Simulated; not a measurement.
Values are calculated unless marked as measured or tabulated.
Kinetic energies: the exact non-interacting value of the Kohn-Sham orbitals and orbital-free approximations, as 100 (|E| - |E exact|)/|E exact|, negative where the magnitude is too small. Species: Rb4+ [Ar] 3d10 4s2 4p3; K [Ar] 4s1; N4+ [He] 2s1; At2+ [Hg] 6p3. Level of theory: non-relativistic Kohn-Sham, exchange-only B88, spin-polarised, spherical densities, point nucleus (a radial shooting solver on a logarithmic mesh with Libxc functionals). Every spin shell is full or empty, so the densities are truly spherical. Functionals are evaluated on that one density, not self-consistently.

functional	Rb4+	K	N4+	At2+
exact (hartree)	2934.04	599.148	48.3099	21266.0
Thomas-Fermi	-5.83	-6.99	-9.94	-4.51
von Weizsacker	-53.96	-42.50	-5.85	-65.32
TF + vW	+40.21	+50.50	+84.21	+30.17
TF + vW/9	-0.72	-0.60	+0.53	-0.66
LC94	+0.04	+0.12	+0.33	+0.04
revAPBEK	+0.33	+0.56	+1.11	+0.19
PG1	+17.09	+22.91	+48.32	+12.13
DePristo-Kress	-0.08	+0.05	-0.10	-0.19
Ernzerhof	-0.37	-0.06	+3.32	-0.46

Run times: 4 timed runs behind this took 0.06 to 0.28 s of wall time each, on one thread (processor not recorded).
